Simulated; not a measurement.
Start from `C/C(S)=C/N` and change one atom or group (the configuration at the double bond changes too) to get `C/C([SiH3])=C\N`.

PBE0-D4/def2-TZVP geometries, multiplicity 1. Each molecule was computed in one conformer, which needn't be the lowest.

```tsv
property	`C/C(S)=C/N`
size of the dipole moment (PBE/def2-TZVPP) / D	1.87
LUMO energy (PBE0/def2-TZVPP) / eV	0.32
HOMO energy (PBE0/def2-TZVPP) / eV	-5.93
HOMO energy (ωB97M-V/def2-TZVPP) / eV	-8.07
HOMO–LUMO gap (B3LYP/def2-TZVPP) / eV	5.80
size of the dipole moment (ωB97M-V/def2-TZVPP) / D	1.83
```

Question: Give the same properties after the change, and the shifts. (Estimate.)

Answer: the program gave:
| property | `C/C([SiH3])=C\N` | shift |
| --- | --- | --- |
| size of the dipole moment (PBE/def2-TZVPP) / D | 2.98 | 1.11 |
| LUMO energy (PBE0/def2-TZVPP) / eV | 0.60 | 0.28 |
| HOMO energy (PBE0/def2-TZVPP) / eV | -6.00 | -0.07 |
| HOMO energy (ωB97M-V/def2-TZVPP) / eV | -8.15 | -0.08 |
| HOMO–LUMO gap (B3LYP/def2-TZVPP) / eV | 6.15 | 0.35 |
| size of the dipole moment (ωB97M-V/def2-TZVPP) / D | 2.84 | 1.01 |

With PBE0 the HOMO falls by 0.07 eV and the LUMO rises by 0.28 eV, so the gap widens by about 0.35 eV. PBE moves the HOMO by -0.10 eV and ωB97M-V by -0.08 eV. Dipoles are sizes alone; their direction can turn.

B3LYP here is the variant with VWN-RPA as its local correlation; programs differ in this.

Positive LUMOs are unbound, so they and the gaps depend on the basis.

Wall times of runs on species here (12 to 14 atoms): PBE0-D4/def2-TZVPP single point (2 runs), 2.8 to 3 s each; wB97M-V/def2-TZVPP single point (2 runs), 11 s each; PBE0-D4/def2-TZVP relaxation (2 runs), 30 to 43 s each. They ran on 4 threads of Arm Neoverse V1 or Arm Neoverse V2. The hosts were shared, and the program was a development build.
